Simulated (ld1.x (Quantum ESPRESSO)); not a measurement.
**neptunium ultrasoft: all-electron and pseudo phase curves**

- Element: neptunium (Np)
- Generator: ld1.x (Quantum ESPRESSO) 7.5
- Type: ultrasoft
- Functional: LDA (PZ)
- Relativity: scalar-relativistic
- Frozen core: [Xe] 4f14 5d10
- Valence charge: 15
- Reference configuration: 5f4 6s2 6p6 6d1 7s1.75 7p0.25
- Partial waves: 6s (bound): rcut 1.80, rcutus 2.00 bohr; 7s (bound): rcut 1.80, rcutus 2.00 bohr; 6p (bound): rcut 1.90, rcutus 2.02 bohr; 7p (bound): rcut 1.90, rcutus 2.02 bohr; 6d (bound): rcut 2.10, rcutus 2.80 bohr; 6d channel at 0.45 Ry: rcut 2.10, rcutus 2.80 bohr; 5f (bound): rcut 1.35, rcutus 1.50 bohr; 5f channel at 0.85 Ry: rcut 1.35, rcutus 1.50 bohr
- Local potential: all-electron potential smoothed inside 2.25 bohr (lloc = -1)
- Core correction: none
- Augmentation charge: PSQ, inside the norm-conserving radii

The phase is arctan(r·u′/u) with u = r·R(r), unwrapped; energies in Ry, scanned from -6 to 5 Ry. A pole is an energy at which the radial function vanishes at the test radius. The pseudo phase is shifted by a multiple of π to meet the all-electron one at the reference energy, and phase errors are pseudo minus all-electron; the curves can meet again beyond the range given. Levels narrower than the energy grid can be missing from the lists of poles.

Question: For each channel, where are the poles, and over which energies does the pseudopotential scatter like the atom?

Answer:

```tsv
channel	radius (bohr)	reference energy (Ry)	poles, all-electron	poles, pseudo	unbroken range about the reference energy with phases within 0.05 rad	phase error 1 Ry above the reference energy (rad)
s	3.04	-0.35	-3.67, 2.30	-3.67, 2.18	below 3.2	-0.003
p	3.04	-0.10	-1.58, 4.09	-1.58, 4.02	the whole range	-0.001
d	3.04	-0.20	0.80	0.80	below 2.8	-0.000
f	3.04	-0.35	-0.26, 3.82	-0.26, 3.83	the whole range	+0.000
```

Phases in the d channel:

```
E (Ry)  all-electron  pseudo
 -6.00         1.432   1.432
 -5.48         1.425   1.425
 -4.96         1.417   1.417
 -4.44         1.407   1.407
 -3.92         1.395   1.395
 -3.40         1.380   1.380
 -2.88         1.360   1.359
 -2.36         1.331   1.331
 -1.84         1.287   1.287
 -1.32         1.205   1.205
 -0.80         0.984   0.984
 -0.28        -0.265  -0.265
  0.24        -1.352  -1.352
  0.76        -1.562  -1.562
  1.28        -1.664  -1.664
  1.80        -1.751  -1.753
  2.32        -1.870  -1.878
  2.84        -2.134  -2.183
  3.36        -3.116  -3.426
  3.88        -4.177  -4.310
  4.40        -4.455  -4.527
  4.92        -4.565  -4.622
```

Timing: the run behind this took 3.4 s of wall time on one thread (processor not recorded).
